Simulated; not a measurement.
Fr IV, 84 electrons, occupied as [Hg] 6p4 (the NIST ground configuration). Calculated with a radial shooting solver on a logarithmic mesh with Libxc functionals: Dirac Kohn-Sham, BLYP, spin-unpolarised, spherical densities, finite nucleus; open shells fill j = l - 1/2 first; Fermi nuclear charge, rms radius 5.6951 fm.

Unscreened Slater integrals over Kohn-Sham orbitals (cm^-1). Large and small components are both included.

integral,value
"F0(6p3/2,6p3/2)",91826
"F2(6p3/2,6p3/2)",50483
"F0(6p3/2,6p1/2)",96389
"G2(6p3/2,6p1/2)",50842
"F0(6p3/2,6s1/2)",100900
"G1(6p3/2,6s1/2)",60834
"F0(6p3/2,5d5/2)",111980
"F2(6p3/2,5d5/2)",36836
"G1(6p3/2,5d5/2)",11715
"G3(6p3/2,5d5/2)",10922
"F0(6p1/2,6p1/2)",102080
"F0(6p1/2,6s1/2)",107850
"G1(6p1/2,6s1/2)",73645
"F0(6p1/2,5d5/2)",122600
"G3(6p1/2,5d5/2)",16221
"F0(6s1/2,6s1/2)",115100
"F0(6s1/2,5d5/2)",135030
"G2(6s1/2,5d5/2)",26436
"F0(5d5/2,5d5/2)",188980
"F2(5d5/2,5d5/2)",99957
"F4(5d5/2,5d5/2)",67610

The run behind this needed 0.13 s of wall time on one thread (processor not recorded).
